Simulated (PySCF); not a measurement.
**ThS2 at several levels of theory**

Computed with PySCF 2.14.0 (density fitting, no spin-orbit coupling) at the geometry relaxed with PBE:

```xyz
3
ThS2 (singlet)
Th    0.0658   -0.7705    0.0000
S    -0.0512    0.6000    1.9828
S    -0.0512    0.6000   -1.9828
```

| level | basis | state | HOMO (eV) | gap (eV) | charge on Th1 (e) | population of f-type functions on Th1 (core shells left out) | dipole about the centre of mass (D) | largest force component (eV/Å) |
| --- | --- | --- | --- | --- | --- | --- | --- | --- |
| PBE | Th Stuttgart RSC 1997 with ECP60, S def2-SVP | singlet | -5.17 | 1.56 | 0.35 | 0.85 | 7.49 | 0.01 |
| M06-L | the same | singlet | -5.22 | 2.40 | 0.69 | 0.81 | 8.33 | 0.25 |
| BLYP | the same | singlet | -4.95 | 1.36 | 0.30 | 0.85 | 7.35 | 0.54 |
| TPSS | the same | singlet | -5.23 | 1.82 | 0.49 | 0.81 | 7.87 | 0.07 |
| PBE | Th Stuttgart RSC 1997 with ECP60, S def2-TZVP | singlet | -5.17 | 1.55 | 0.88 | 0.73 | 7.53 | 0.16 |
| PBE | Th cc-pVDZ-X2C, S x2c-SVPall | singlet | -5.13 | 1.53 | 0.38 | 0.80 | 7.52 | 0.09 |

Charges are Mulliken's, which hang on the basis. The relaxation used the grid (50, 194), these runs (75, 302) or, all-electron (x2c bases, spin-free X2C Hamiltonian), (99, 590).

What does B3LYP with Th Stuttgart RSC 1997 with ECP60, S def2-SVP give here?

state singlet, HOMO (eV) -5.92, gap (eV) 2.64, charge on Th1 (e) 0.39, population of f-type functions on Th1 (core shells left out) 0.78, dipole about the centre of mass (D) 8.01, largest force component (eV/Å) 0.13. Time: 7.9 s on 2 threads of Intel(R) Xeon(R) Platinum 8259CL CPU @ 2.50GHz (Skylake/Cascade Lake), with other jobs on the host, from an already converged density.

In the first row's basis the gap widens with exact exchange: 1.4 to 2.4 eV for BLYP, PBE, TPSS, M06-L (none); 2.6 eV for B3LYP (a fixed share).
